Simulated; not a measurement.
Results of a calculation; reference values are marked as such.
All-electron atom: the dubnium ion Db2+ in [Rn] 5f14 6d1 7s1 7p1 (not the ground configuration). Level of theory: non-relativistic Kohn-Sham, PBEsol, spin-polarised, spherical densities, point nucleus; open shells are filled with parallel spins first (spin-orbit coupling, left out, can overturn this in heavy ions); relativity is left out, which matters for an element this heavy (a radial shooting solver on a logarithmic mesh with Libxc functionals).

Unscreened Slater integrals over Kohn-Sham orbitals (cm^-1). They are taken over the spin-up orbitals.

integral    value
F0(7p,7p)   54409
F2(7p,7p)   30413
F0(7p,7s)   57762
G1(7p,7s)   38839
F0(7p,6d)   64713
F2(7p,6d)   24103
G1(7p,6d)   10622
G3(7p,6d)  9068.6
F0(7p,6p)   67375
F2(7p,6p)   18368
G0(7p,6p)  3274.2
G2(7p,6p)  4657.2
F0(7s,7s)   62201
F0(7s,6d)   72101
G2(7s,6d)   16146
F0(7s,6p)   75705
G1(7s,6p)  5808.3
F0(6d,6d)   98567
F2(6d,6d)   52814
F4(6d,6d)   35360
F0(6d,6p)  111220
F2(6d,6p)   56538
G1(6d,6p)   67154
G3(6d,6p)   42083
F0(6p,6p)  132120
F2(6p,6p)   72754

Derived for the open shells (J is the average intra-shell exchange parameter used in DFT+U). 6d: Racah B = F2/49 - 5 F4/441 = 676.9 cm^-1, C = 35 F4/441 = 2806 cm^-1, C/B = 4.15, F4/F2 = 0.670, J = (F2 + F4)/14 = 6298 cm^-1. 7p: J = F2/5 = 6083 cm^-1.

Cost: the run behind this needed 0.31 s of wall time on one thread (processor not recorded).
